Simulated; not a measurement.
The numbers below are computed, except where a source is named.
Species: Si. Configuration: [Ne] 3s2 3p2 (the NIST ground configuration).

Level of theory: scalar-relativistic Kohn-Sham, BLYP, spin-polarised, spherical densities, point nucleus; open shells are filled with parallel spins first (a radial shooting solver on a logarithmic mesh with Libxc functionals).

Energy parts (hartree):
total: -290.02302
kinetic: 290.77547
electron-nucleus: -692.29758
Hartree: 132.34709
exchange-correlation: -20.84800

Orbitals (lengths in bohr, moments of r in powers of bohr; <r^-3> diverges for s and p1/2; r(max) is where P^2 peaks):
orbital  occ.  eigenvalue (hartree)  <r^-3>    <r^2>      <r^4>   r(max)
1s up       1             -65.66988       -  0.01668  0.0007205  0.07261
1s down     1             -65.66424       -  0.01668  0.0007203  0.07260
2s up       1              -5.11127       -   0.3868     0.2781   0.4543
2s down     1              -5.10554       -   0.3867     0.2775   0.4545
2p up       3              -3.50489   48.44   0.3657     0.3004   0.3869
2p down     3              -3.49715   48.39   0.3654     0.2988   0.3872
3s up       1              -0.40901       -    5.387      49.84    1.780
3s down     1              -0.35740       -    5.516      53.98    1.763
3p up       2              -0.15917   2.489    9.118      161.3    2.133
3p down     0              -0.11338   2.296    10.62      235.6    2.163

The highest occupied level is 3p up at -4.331 eV. Spin moment in Bohr magnetons: 2. Summed over all electrons, <r^2> = 32.14 bohr^2, which gives a Langevin (diamagnetic) susceptibility term of -25.5 x 10^-6 cm^3/mol. The density falls to 0.001 e/bohr^3 at r = 4.43 bohr.

Cost: the calculation behind this took 0.17 s of wall time on one thread (processor not recorded).
